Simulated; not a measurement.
`C=C[Si](F)(F)Cl` and `OB[Si](F)(F)Cl` differ in one atom or group.

PBE0-D4/def2-TZVP geometries, multiplicity 1. Each molecule was computed in one conformer, which needn't be the lowest.

| property | `C=C[Si](F)(F)Cl` |
| --- | --- |
| LUMO energy (PBE/def2-TZVPP) / eV | -2.19 |
| HOMO energy (PBE0/def2-TZVPP) / eV | -8.78 |
| LUMO energy (ωB97M-V/def2-TZVPP) / eV | 0.96 |
| ideal-gas entropy at 298 K and 1 bar (rigid rotor, harmonic PBE0-D4/def2-TZVP) / J/(mol·K) | 357 |
| HOMO–LUMO gap (PBE0/def2-TZVPP) / eV | 7.58 |
| HOMO energy (ωB97M-V/def2-TZVPP) / eV | -11.02 |

**Question.** Give the same properties after the change, and the shifts. (Estimate.)

**Answer.** Computed: 
```json
{"property": "LUMO energy (PBE/def2-TZVPP) / eV", "`OB[Si](F)(F)Cl`": "-2.72", "shift": "-0.53"}
{"property": "HOMO energy (PBE0/def2-TZVPP) / eV", "`OB[Si](F)(F)Cl`": "-8.64", "shift": "0.14"}
{"property": "LUMO energy (ωB97M-V/def2-TZVPP) / eV", "`OB[Si](F)(F)Cl`": "0.24", "shift": "-0.72"}
{"property": "ideal-gas entropy at 298 K and 1 bar (rigid rotor, harmonic PBE0-D4/def2-TZVP) / J/(mol·K)", "`OB[Si](F)(F)Cl`": "368", "shift": "11"}
{"property": "HOMO–LUMO gap (PBE0/def2-TZVPP) / eV", "`OB[Si](F)(F)Cl`": "6.86", "shift": "-0.72"}
{"property": "HOMO energy (ωB97M-V/def2-TZVPP) / eV", "`OB[Si](F)(F)Cl`": "-10.81", "shift": "0.21"}
```

With PBE0 the HOMO rises by 0.14 eV and the LUMO falls by 0.58 eV, so the gap narrows by about 0.72 eV. PBE moves the HOMO by 0.33 eV and ωB97M-V by 0.21 eV. The zero-point energy changes by -38.4 kJ/mol with -3 modes. Modes under 60 cm⁻¹, often nearly free rotors, make the harmonic entropy too high.

Positive LUMOs are unbound, so they and the gaps depend on the basis.

Wall-clock times of runs on species here (8 to 9 atoms): PBE0-D4/def2-TZVPP single point (2 runs), 2.8 to 3.3 s each; B97M-V/def2-TZVPP single point (2 runs), 9 to 9.5 s each; wB97M-V/def2-TZVPP single point (2 runs), 11 to 12 s each; PBE0-D4/def2-TZVP relaxation (2 runs), 34 to 45 s each; PBE0-D4/def2-TZVP vibrational analysis (2 runs), 1.9 to 2.5 min each. They ran on 4 threads (processor not recorded). The program was a development build.
